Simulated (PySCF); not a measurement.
An unknown is described by computed data only.

Elements present: C, Cl, H and Si. Monoisotopic mass: 229.9308 u.

| Property | Result |
| --- | --- |
| NMR, other nuclei | isotropic shieldings of nuclei other than C and H, by class: 374 (1 Si), 451 (1 Si), 721 (1 Cl), 732 (1 Cl), 955 (1 Cl) ppm [GIAO PBE0/pcSseg-1] |
| 13C NMR | chemical shifts (computed TMS as zero) by class: 117.9 (1 C), 75.3 (1 C), 73.2 (1 C), 28.9 (1 C), 6.2 (1 C) ppm [GIAO PBE0/pcSseg-1] |
| Dipole | 3.12 D [PBE0/pcSseg-1] |
| 1H NMR | chemical shifts (computed TMS as zero) by class: 5.75 (1 H), 4.55 (1 H), 4.51 (1 H), 4.46 (1 H), 3.66 (1 H), 3.38 (1 H), 2.12 (3 H) ppm [GIAO PBE0/pcSseg-1] |
| Rotational structure | rotational constants A, B, C: 0.613, 0.402, 0.283 GHz [GFN2-xTB] |

The electronic properties come from PySCF, for the isolated species, density fitting. Levels stand in brackets. The structure is a single GFN2-xTB conformer in the gas phase; no vibrational or solvent corrections. Each NMR value is the plain mean over a class of atoms that symmetry, rotation or inversion makes alike.

Question: Which formula fits the mass and the elements?

Answer: C5H9Cl3Si2 (calculated 229.9308). No other formula that holds each of these elements comes within 0.0003 u with a fitting electron parity and a possible valence count.

Question: Give a SMILES that accounts for the data.

Answer: Numbering: `[CH3:1][C:2]#[C:3][SiH2:4][Si@@H:5]([CH2:6][Cl:7])[CH:8]([Cl:9])[Cl:10]`. Its formula, C5H9Cl3Si2, gives 2 degrees of unsaturation: 0 rings and 2 π bonds in the structure found. 5 carbons fall into 5 classes; from least to most shielded: alkyne carbon [C2] (117.9 ppm), alkyne carbon [C3] (75.3 ppm), CHCl2 carbon [C8] (73.2 ppm), sp3 C–Cl carbon [C6] (28.9 ppm), propargylic carbon [C1] (6.2 ppm). Hydrogen classes from least to most shielded: 1 H on a CHCl2 carbon, C8 (5.75 ppm), 1 H on an SiH silicon, Si5 (4.55 ppm), 1 H on an SiH2 silicon, Si4 (4.51 ppm), 1 H on an SiH2 silicon, Si4 (4.46 ppm), 1 H on an sp3 C–Cl carbon, C6 (3.66 ppm), 1 H on an sp3 C–Cl carbon, C6 (3.38 ppm), 3 H on a propargylic carbon, C1 (2.12 ppm). The other shieldings belong to: 374 ppm, SiH silicon [Si5]; 451 ppm, SiH2 silicon [Si4]; 721 ppm, alkyl chlorine [Cl9]; 732 ppm, alkyl chlorine [Cl10]; 955 ppm, alkyl chlorine [Cl7]. The optimised geometry has point group C1 and is an asymmetric top. Structure: `CC#C[SiH2][Si@@H](CCl)C(Cl)Cl`. Computed isomers that give other values at the same levels: `ClC(Cl)[Si@@H](Cl)[SiH]1CC=CC1` (13C chemical shifts (computed TMS as zero) by class: 139.0 (1 C), 138.3 (1 C), 76.3 (1 C), 21.3 (1 C), 18.1 (1 C) ppm). The assignments are read from this structure; whether some other isomer fits the data as well wasn't checked. The mirror image fits equally. NMR values of atoms bound to several Cl lack the spin–orbit term that these neighbours bring.

Shape of the structure used: `[CH3:1][C:2]#[C:3][SiH2:4][Si@@H:5]([CH2:6][Cl:7])[CH:8]([Cl:9])[Cl:10]`: C3–Si4–Si5–C6 -165°, Si4–Si5–C6–Cl7 -60°, Si4–Si5–C8–Cl9 -177°.

Of two timed runs behind this (PBE0/pcSseg-1 NMR shielding; inputs of 19 atoms), the shorter needed 72 s of wall time and the longer 2.5 min, on one thread of Arm Neoverse N1 or Arm Neoverse V1. The hosts were shared with other jobs, which can slow a run.
